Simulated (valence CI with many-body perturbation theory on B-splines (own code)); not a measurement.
## E1 line list for Ds28+

Method: valence CI with perturbative core correlation (CI+MBPT): four valence electrons over a frozen Dirac-Fock core [Xe] 4f14 5d10, a basis of 7 s, 7 p, 7 d, 7 f, 4 g, 2 h functions for each j, with the one-electron correlation potential Σ1 (screened to all orders), the two-electron term Σ2, the three-electron term Σ3, Breit, model QED; selected single and double excitations, second order for the rest, scaled by the run's own slope (own B-spline code, finite nucleus).

The last digits are not significant, and no measured levels were compared; by estimate large intervals hold to a few tenths of a per cent, small ones and those within an open d or f shell to about a per cent. The start configuration was taken from a lighter ion of the sequence.

Lines 101 to 150 of 563 in falling wavelength, among levels below 35.922 eV, chosen from the strongest by gf and those to the six lowest levels. Wavelengths and rates use the calculated energies. Electric multipoles are in the length gauge, E1 and E2 with the static RPA response of the core. Weak lines are less certain than strong ones. Lines between different terms over intervals too small for the method are left out, as are lines whose strength nearly cancels. Where a level lies close to another of its J and parity, the split of strength between their lines is uncertain. The highest levels of a list are the least certain.

Levels are named by their leading jj configuration (3d3/2^4 stands for four electrons in 3d with j = 3/2), which in mixed levels can hold well under half, so a name can repeat and another be missing. Letters in brackets count levels of one name in rising energy.

```csv
λ vac (nm),Upper,Lower,A (s⁻¹),S (a.u.) with core polarisation,S without
213.2,(5f5/2 5f7/2^3) J=6 [d],(5f7/2^3 6s) J=6,8.99e+03,5.59e-04,8.14e-04
212.8,(5f5/2^2 5f7/2^2) J=6 [f],(5f5/2 5f7/2^2 6s) J=7 [c],2.67e+04,1.65e-03,2.43e-03
212.8,(5f5/2^2 5f7/2 6s) J=3 [b],(5f5/2^3 5f7/2) J=4 [a],6.24e+03,2.08e-04,3.07e-04
212.4,(5f5/2 5f7/2^2 6s) J=9,(5f5/2^2 5f7/2^2) J=9,7.40e+03,6.66e-04,9.73e-04
211.4,(5f5/2^2 5f7/2 6s) J=7 [b],(5f5/2^3 5f7/2) J=7,2.44e+03,1.71e-04,2.45e-04
207.6,(5f5/2^2 5f7/2 6s) J=4 [c],(5f5/2^3 5f7/2) J=4 [a],3.89e+03,1.54e-04,2.30e-04
204.0,(5f5/2 5f7/2^3) J=1 [d],(5f7/2^3 6s) J=2 [a],2.13e+04,2.68e-04,3.90e-04
203.7,(5f7/2^3 6s) J=5 [b],(5f5/2 5f7/2^3) J=6 [a],4.97e+03,2.28e-04,3.36e-04
202.4,(5f5/2 5f7/2^2 6s) J=5 [e],(5f5/2^2 5f7/2^2) J=4 [d],1.68e+04,7.55e-04,1.11e-03
202.2,(5f5/2 5f7/2 6s^2) J=6,(5f5/2^2 5f7/2 6s) J=7 [b],3.78e+03,2.00e-04,2.92e-04
201.1,(5f5/2^2 6s^2) J=2,(5f5/2^3 6s) J=1,1.62e+04,3.26e-04,4.88e-04
199.6,(5f5/2 5f7/2^2 6s) J=3 [c],(5f5/2^2 5f7/2^2) J=2 [c],7.88e+03,2.16e-04,3.15e-04
198.7,(5f5/2^2 5f7/2^2) J=4 [h],(5f5/2^2 5f7/2 6s) J=3 [e],5.44e+03,1.89e-04,2.76e-04
198.6,(5f5/2 5f7/2 6s^2) J=2,(5f5/2^2 5f7/2 6s) J=1 [b],2.02e+04,3.90e-04,5.72e-04
197.9,(5f5/2 5f7/2^3) J=3 [c],(5f5/2 5f7/2^2 6s) J=3 [b],1.35e+04,3.62e-04,5.39e-04
197.0,(5f7/2^3 6s) J=3 [a],(5f5/2^2 5f7/2^2) J=2 [e],2.18e+04,5.75e-04,8.42e-04
196.6,(5f5/2 5f7/2^2 6s) J=2 [d],(5f5/2^2 5f7/2^2) J=3 [b],9.81e+03,1.84e-04,2.69e-04
195.3,(5f5/2 5f7/2^2 6s) J=4 [g],(5f5/2^2 5f7/2^2) J=3 [d],5.26e+03,1.74e-04,2.55e-04
195.1,(5f5/2^2 5f7/2^2) J=8 [c],(5f5/2^2 5f7/2 6s) J=7 [b],8.70e+03,5.42e-04,7.88e-04
194.4,(5f5/2^2 6s^2) J=4,(5f5/2^3 6s) J=5,1.01e+03,3.30e-05,4.87e-05
193.2,(5f7/2^4) J=2 [b],(5f7/2^3 6s) J=1,1.16e+04,2.06e-04,2.99e-04
191.4,(5f5/2 5f7/2^2 6s) J=3 [d],(5f5/2^2 5f7/2^2) J=4 [d],8.81e+03,2.14e-04,3.12e-04
190.8,(5f5/2 5f7/2^3) J=6 [b],(5f5/2 5f7/2^2 6s) J=6 [b],6.53e+03,2.91e-04,4.34e-04
190.5,(5f7/2^2 6s^2) J=2,(5f5/2 5f7/2^2 6s) J=2 [b],1.54e+04,2.63e-04,3.90e-04
190.2,(5f5/2 5f7/2^2 6s) J=4 [g],(5f5/2^2 5f7/2^2) J=4 [e],1.00e+04,3.06e-04,4.51e-04
188.9,(5f7/2^3 6s) J=4 [b],(5f5/2^2 5f7/2^2) J=4 [h],4.91e+03,1.47e-04,2.13e-04
185.3,(5f5/2 5f7/2^2 6s) J=2 [d],(5f5/2^2 5f7/2^2) J=2 [c],1.81e+04,2.83e-04,4.18e-04
184.1,(5f5/2 5f7/2^2 6s) J=1 [c],(5f5/2^2 6s^2) J=0,1.86e+04,1.72e-04,2.53e-04
184.0,(5f5/2 5f7/2^2 6s) J=3 [e],(5f5/2^2 5f7/2^2) J=3 [d],7.45e+03,1.60e-04,2.36e-04
183.3,(5f5/2 5f7/2^2 6s) J=3 [d],(5f5/2 5f7/2 6s^2) J=4,9.40e+03,2.00e-04,2.91e-04
183.0,(5f5/2 5f7/2^2 6s) J=8 [b],(5f5/2^2 5f7/2^2) J=8 [b],1.21e+04,6.24e-04,9.31e-04
182.6,(5f5/2^2 5f7/2 6s) J=3 [d],(5f5/2^3 5f7/2) J=3 [a],3.62e+04,7.62e-04,1.13e-03
180.8,(5f5/2 5f7/2^2 6s) J=4 [e],(5f5/2^2 5f7/2^2) J=4 [c],7.20e+03,1.89e-04,2.80e-04
180.7,(5f5/2 5f7/2^2 6s) J=4 [e],(5f5/2^2 5f7/2^2) J=3 [b],1.00e+04,2.63e-04,3.86e-04
180.1,(5f7/2^4) J=5,(5f5/2 5f7/2^2 6s) J=5 [e],6.27e+03,1.99e-04,2.99e-04
180.0,(5f5/2 5f7/2^2 6s) J=6 [c],(5f5/2^3 5f7/2) J=5 [c],4.57e+03,1.71e-04,2.49e-04
179.9,(5f5/2 5f7/2^2 6s) J=2 [e],(5f5/2^2 5f7/2^2) J=2 [e],2.33e+04,3.35e-04,4.93e-04
179.4,(5f5/2 5f7/2^2 6s) J=4 [f],(5f5/2^2 5f7/2^2) J=4 [d],6.13e+03,1.57e-04,2.29e-04
179.4,(5f7/2^4) J=2 [b],(5f7/2^3 6s) J=2 [a],2.25e+04,3.21e-04,4.77e-04
179.3,(5f7/2^4) J=8,(5f5/2 5f7/2^2 6s) J=9,9.86e+03,4.77e-04,7.08e-04
179.0,(5f5/2 5f7/2^2 6s) J=5 [b],(5f5/2^3 5f7/2) J=4 [c],5.98e+03,1.86e-04,2.77e-04
178.9,(5f5/2 5f7/2^2 6s) J=8 [b],(5f5/2^2 5f7/2^2) J=9,1.68e+04,8.05e-04,1.19e-03
176.7,(5f5/2 5f7/2^2 6s) J=2 [c],(5f5/2^2 5f7/2^2) J=2 [a],1.32e+04,1.79e-04,2.62e-04
176.4,(5f5/2^2 5f7/2^2) J=4 [h],(5f5/2 5f7/2^2 6s) J=3 [b],1.39e+04,3.40e-04,5.00e-04
174.6,(5f5/2 5f7/2 6s^2) J=4,(5f5/2^2 5f7/2 6s) J=5 [b],1.44e+04,3.39e-04,5.08e-04
174.5,(5f5/2 5f7/2^3) J=7 [b],(5f5/2 5f7/2^2 6s) J=6 [a],4.53e+03,1.78e-04,2.67e-04
174.4,(5f5/2^2 5f7/2 6s) J=3 [e],(5f5/2^3 5f7/2) J=3 [c],1.06e+04,1.94e-04,2.80e-04
173.9,(5f5/2 5f7/2^3) J=4 [e],(5f5/2 5f7/2^2 6s) J=5 [d],8.56e+03,2.00e-04,2.90e-04
171.6,(5f7/2^4) J=8,(5f5/2 5f7/2^2 6s) J=7 [c],4.63e+03,1.97e-04,2.95e-04
171.1,(5f5/2 5f7/2^3) J=5 [d],(5f5/2 5f7/2^2 6s) J=5 [d],4.78e+03,1.30e-04,1.94e-04
```

Timing: the calculation behind this took 3 min (wall time) on one thread of Intel Xeon at 2.3 GHz. The host was shared with other jobs.
